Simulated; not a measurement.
Species: C3H13NSi2, charge 0, multiplicity 1. 
Coordinates optimised at B3LYP-D3(BJ)/def2-TZVP:
SMILES: C[SiH2]N[SiH](C)C
```xyz
19

C      2.3203     1.4413     0.1864
Si     1.7905    -0.1980    -0.5454
N      0.3762    -0.8581     0.2036
Si    -1.2961    -0.4894    -0.0763
C     -2.2584    -0.7216     1.5125
C     -1.4240     1.2670    -0.7102
H      1.5400     2.1945     0.0605
H      2.5262     1.3439     1.2543
H      3.2253     1.8097    -0.3033
H      2.8841    -1.1885    -0.3796
H      1.5408     0.0033    -1.9959
H      0.5507    -1.6439     0.8145
H     -1.8867    -1.3939    -1.1024
H     -3.3228    -0.5334     1.3532
H     -2.1594    -1.7423     1.8900
H     -1.9036    -0.0395     2.2882
H     -1.0845     1.9839     0.0403
H     -2.4613     1.5034    -0.9579
H     -0.8301     1.4134    -1.6148
```
Charge 0, spin multiplicity 1.

Basis-set convergence of Hartree-Fock and MP2 correlation energies (hartree) with the program. Correlated levels leave the core frozen unless marked. Spin-orbit coupling is left out. No relativistic terms.

```csv
basis,functions,E(HF),"E(corr, MP2)"
aug-cc-pV(D+d)Z,273,-753.60399,-0.85360
aug-cc-pV(T+d)Z,593,?,?
```

What belongs in the gaps?


- aug-cc-pV(T+d)Z, E(HF): -753.68327
- aug-cc-pV(T+d)Z, E(corr, MP2): -1.02093
